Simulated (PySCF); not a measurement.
H₇NO₂Si₂, SMILES N[Si](O)(O)[SiH3]. Atoms are numbered in the order given.

```xyz
12

N      1.3672     1.3981     0.0000
Si     0.4136    -0.0509     0.0000
O      0.7843    -0.8588    -1.4088
O      0.7843    -0.8588     1.4088
Si    -1.9126     0.1337     0.0000
H      1.3729     1.9837     0.8314
H      1.3729     1.9837    -0.8314
H      1.7221    -0.8844    -1.6398
H      1.7221    -0.8844     1.6398
H     -2.3631     0.8959    -1.2077
H     -2.5966    -1.1958     0.0000
H     -2.3631     0.8959     1.2077
```
Charge 0, spin multiplicity 1.

Geometry optimised at r2SCAN-D4/def2-SVP. The structure was generated by enumeration, and PubChem lists no compound with its InChIKey, so it may never have been made. Other conformers were not sampled.

Computed with PBE/def2-TZVP (PySCF).

ESP charges are fitted to the potential on shells at 1.4 to 2.0 van der Waals radii. Atomic charges (e):

| atom | meta-Löwdin | Löwdin | ESP fit | IAO |
|---|---|---|---|---|
| N1 | -0.74 | -0.25 | [?] | -0.87 |
| Si2 | 1.13 | -0.26 | [?] | 1.25 |
| O3 | -0.73 | -0.10 | -0.66 | -0.78 |
| O4 | -0.73 | -0.10 | -0.66 | -0.78 |
| Si5 | 0.10 | 0.12 | -0.02 | 0.18 |
| H6 | 0.24 | 0.16 | 0.40 | 0.27 |
| H7 | 0.24 | 0.16 | 0.40 | 0.27 |
| H8 | 0.34 | 0.17 | 0.42 | 0.36 |
| H9 | 0.34 | 0.17 | 0.42 | 0.36 |
| H10 | -0.06 | -0.03 | [?] | -0.09 |
| H11 | -0.05 | -0.02 | [?] | -0.08 |
| H12 | -0.06 | -0.03 | [?] | -0.09 |

Task: Some entries are withheld; supply them. (The exact figures need the calculation; the answer reports its results.)

Result: 
- N1, ESP fit: -1.07
- Si2, ESP fit: 0.84
- H10, ESP fit: -0.03
- H11, ESP fit: 0.00
- H12, ESP fit: -0.03

Computed Mayer and Wiberg (Löwdin basis) orders of the bonds:
```json
[
 {"bond": "N1–Si2", "Mayer": "1.12", "Wiberg": "1.50"},
 {"bond": "Si2–O3", "Mayer": "1.25", "Wiberg": "1.66"},
 {"bond": "Si2–O4", "Mayer": "1.25", "Wiberg": "1.66"},
 {"bond": "Si2–Si5", "Mayer": "0.90", "Wiberg": "1.06"},
 {"bond": "N1–H6", "Mayer": "0.92", "Wiberg": "0.95"},
 {"bond": "N1–H7", "Mayer": "0.92", "Wiberg": "0.95"},
 {"bond": "O3–H8", "Mayer": "0.88", "Wiberg": "1.01"},
 {"bond": "O4–H9", "Mayer": "0.88", "Wiberg": "1.01"},
 {"bond": "Si5–H10", "Mayer": "0.94", "Wiberg": "0.96"},
 {"bond": "Si5–H11", "Mayer": "0.94", "Wiberg": "0.96"},
 {"bond": "Si5–H12", "Mayer": "0.94", "Wiberg": "0.96"}
]
```
